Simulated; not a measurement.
Consider the ligand exchange at a B–C bond: `BC1=C(C)S1` + `O[SiH2]S` → `BO[SiH2]S` + `CC1=CS1`.

Program: an electronic-structure code. Geometries: PBE0-D4/def2-TZVP. ΔE: electronic, gas phase. CCSD(T)/CBS is the MP2 limit (def2-TZVPP, def2-QZVPP) plus CCSD(T) − MP2 in def2-TZVPP, frozen cores. DFT in def2-TZVPP. B3LYP here is the variant with VWN-RPA as its local correlation; programs differ in this. Each species was taken in one conformer, which may not be the lowest.

`BC1=C(C)S1`:

```xyz
10

B     1.460    1.083    1.207
C     0.449    0.798    0.162
C    -0.410    0.081   -0.512
C    -1.044   -1.229   -0.659
S    -0.515    1.607   -1.320
H     1.737    0.174    1.935
H     1.975    2.151    1.326
H    -0.853   -1.612   -1.665
H    -0.673   -1.935    0.084
H    -2.127   -1.118   -0.558
```

`O[SiH2]S`:

Z-matrix (Å, degrees):
```
Si
S 1 2.133
O 1 1.642 2 113.5
H 1 1.478 2 111.7 3 117.8
H 1 1.484 2 102.9 3 -122.0
H 2 1.344 1 94.6 3 -65.2
H 3 0.959 1 117.2 2 -51.2
```

`BO[SiH2]S`:

Z-matrix (Å, degrees):
```
Si
O 1 1.655
S 1 2.122 2 112.0
H 1 1.478 2 105.8 3 120.8
H 1 1.481 2 110.3 3 -117.0
B 2 1.349 1 131.3 3 98.3
H 3 1.344 1 94.4 2 70.8
H 6 1.203 2 120.0 1 2.8
H 6 1.198 2 118.0 1 -177.7
```

`CC1=CS1`:

Z-matrix (Å, degrees):
```
C
C 1 1.458
H 1 1.094 2 110.0
H 1 1.092 2 110.8 3 -120.9
H 1 1.094 2 110.0 3 118.2
C 2 1.274 1 154.7 3 120.9
S 2 1.845 1 136.1 3 -59.1
H 6 1.075 2 151.9 1 -0.0
```

CCSD(T)/CBS gives -0.64 eV.

Q: Another level gave -0.62 eV. Which?
A. MP2/def2-TZVPP
B. PBE-QIDH/def2-TZVPP
C. PBE-D4/def2-TZVPP
D. B3LYP/def2-TZVPP

A: A. MP2/def2-TZVPP -0.62, PBE-QIDH -0.58, PBE-D4 -0.30, B3LYP -0.51 eV.

Largest T1 diagnostic among the species: 0.018.

At CCSD(T), def2-SVP lies −0.16 eV from the extrapolated value and def2-TZVPP +0.00 eV. In def2-TZVPP, CCSD(T) changes the Hartree–Fock value by +0.20 eV (the triples alone add +0.08 eV) and MP2 changes it by +0.21 eV. From PBE to PBE0 (25 % exact exchange), in def2-TZVPP and without D4, ΔE moves by −0.16 eV.

CCSD(T)/CBS has its own doubt, a few kJ/mol and more with outer-core shells, so smaller differences from it don't rank the levels.

Wall-clock times of runs on species here (7 to 10 atoms): CCSD(T)/def2-SVP single point (4 runs), 1.9 to 8 s each; PBE-D4/def2-TZVPP single point (4 runs), 2.1 to 4.7 s each; PBE0-D4/def2-TZVPP single point (4 runs), 2.1 to 5.5 s each; PBE0-D4/def2-TZVP relaxation (4 runs), 21 s to 2.3 min each; CCSD(T)/def2-TZVPP single point (4 runs), 43 s to 12 min each; PBE0-D4/def2-TZVP vibrational analysis (4 runs), 80 s to 3.8 min each. They ran on 2 threads of various AMD EPYC, Arm Neoverse and Intel Xeon processors. The hosts were shared, so the times are rough. The program was a development build.
